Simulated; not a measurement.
Which isomer of H5NSSiZn gives these data?

These gas-phase data were calculated for one isomer of H5NSSiZn at PBE0-D3(BJ)/def2-SVP (harmonic, unscaled wavenumbers; equilibrium rotational constants with average atomic masses):

- rotational constants: 17.19, 1.047, 1.006 GHz
- all wavenumbers above 1500 cm⁻¹: 3622, 2705, 2208, 2197, 2183

Candidates:

(1) `S[SiH2][NH][ZnH]`, a singlet
(2) `[SiH3][NH][Zn][SH]`, a singlet

Which candidate do the data belong to?

Candidate (2). 3 modes lie between 2000 and 2380 cm⁻¹, one for each Si–H bond, while (1) has 2.

The same quantities for all candidates:

```
     rotational constants (GHz)   wavenumbers above 1500 cm⁻¹  E above the lowest, PBE0-D3(BJ)/def2-SVP (kcal/mol)
(1)        10.12, 0.905, 0.8707  3612, 2714, 2218, 2199, 1919                                                  4.4
(2)         17.19, 1.047, 1.006  3622, 2705, 2208, 2197, 2183                                                  0.0
```

Harmonic stretches to hydrogen usually lie a few per cent above observed fundamentals. Each candidate is one conformer. Programs: an electronic-structure code.

Time and hardware: 4 timed runs behind this (inputs of 9 atoms) needed 18 s to 1.8 min of wall time each, on 2 threads of Arm Neoverse V1. Launch command: `dft run input.yaml --threads 2 --pin off --max-ram 4350MiB --events-out events.jsonl --progress --plain --runs-dir runs`. The hosts were shared, and the program was a development build.
